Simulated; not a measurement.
Gas-phase electronic energies from the program, PBE0-D4/def2-TZVP geometries. CBS: MP2 limit from def2 TZ/QZ plus the TZ coupled-cluster correction, frozen cores. This one scheme is used for every species. DFT in def2-TZVPP. Each species was taken in one conformer, which may not be the lowest.

Reaction (formal exchange of groups at a B–B bond): `BB[SiH3]` + `B[SiH2]C` → `B[SiH](C)B[SiH3]` + BH₃

`BB[SiH3]`:

```xyz
9

B    -0.663   -0.172   -1.593
B    -0.586   -0.646   -0.058
Si    0.694    0.377    1.133
H    -1.400    0.708   -1.946
H     0.090   -0.598   -2.426
H    -1.185   -1.529    0.483
H    -0.077    0.966    2.264
H     1.693   -0.580    1.688
H     1.434    1.475    0.455
```

`B[SiH2]C`:

Cartesian coordinates in Å:
```
B 0.768 0.947 -1.399
Si 0.582 -0.060 0.330
C -1.146 -0.656 0.752
H -0.134 1.127 -2.165
H 1.836 1.393 -1.706
H 1.099 0.812 1.429
H 1.513 -1.229 0.249
H -1.526 -1.322 -0.027
H -1.157 -1.199 1.699
H -1.836 0.187 0.837
```

`B[SiH](C)B[SiH3]`:

Z-matrix (Å, degrees):
```
Si
C 1 1.881
B 1 2.005 2 114.8
B 1 2.007 2 114.8 3 -112.3
H 1 1.496 2 110.6 3 123.3
H 2 1.092 1 111.2 3 -62.1
H 2 1.093 1 110.3 3 57.7
H 2 1.092 1 111.1 3 177.5
Si 3 2.004 1 123.1 2 -24.0
H 3 1.198 1 117.8 2 163.8
H 4 1.195 1 120.6 2 -159.1
H 4 1.197 1 121.5 2 24.7
H 9 1.489 3 113.9 1 31.8
H 9 1.489 3 114.8 1 157.6
H 9 1.498 3 104.2 1 -84.7
```

BH₃:

Cartesian coordinates in Å:
```
B 0.000 0.000 0.000
H 0.202 -0.307 1.136
H 0.463 -0.652 -0.886
H -0.665 0.959 -0.250
```

```csv
level,ΔE (eV)
B2PLYP,0.30
PBE0,0.34
SCS-MP2/def2-TZVPP,0.21
HF/CBS(def2),0.32
```

**Question.** What does CCSD(T)/CBS give? (Best estimate.)

**Answer.** The program gave: +0.21 eV. The listed levels differ from it by 0.09, 0.13, 0.00, 0.11 eV.

Largest T1 diagnostic among the species: 0.015.

In def2-TZVPP, CCSD(T) changes the Hartree–Fock value by −0.11 eV (the triples alone add −0.03 eV) and MP2 changes it by −0.12 eV. The D4 term adds −0.10 eV with B3LYP and −0.06 eV with PBE0; it sums over pairs of atoms, weighted by their polarisabilities, and B3LYP, whose exchange is more repulsive, gets the larger term.

B3LYP here is the variant with VWN-RPA as its local correlation; programs differ in this.

CCSD(T)/CBS has its own doubt, a few kJ/mol and more with outer-core shells, so smaller differences from it don't rank the levels.

Wall-clock times of runs on species here (4 to 15 atoms): PBE0-D4/def2-TZVPP single point (4 runs), 0.45 to 3.1 s each on 2 to 4 threads; PBE0-D4/def2-TZVP relaxation (4 runs), 2 to 83 s each on 2 to 4 threads; CCSD(T)/def2-TZVPP single point (4 runs), 0.85 s to 8.3 min each on 2 to 4 threads; PBE0-D4/def2-TZVP vibrational analysis (3 runs), 3.5 to 82 s each on 2 threads. They ran on various Arm Neoverse and Intel Xeon processors (where recorded). Some hosts were shared, so the times are rough. The program was a development build.
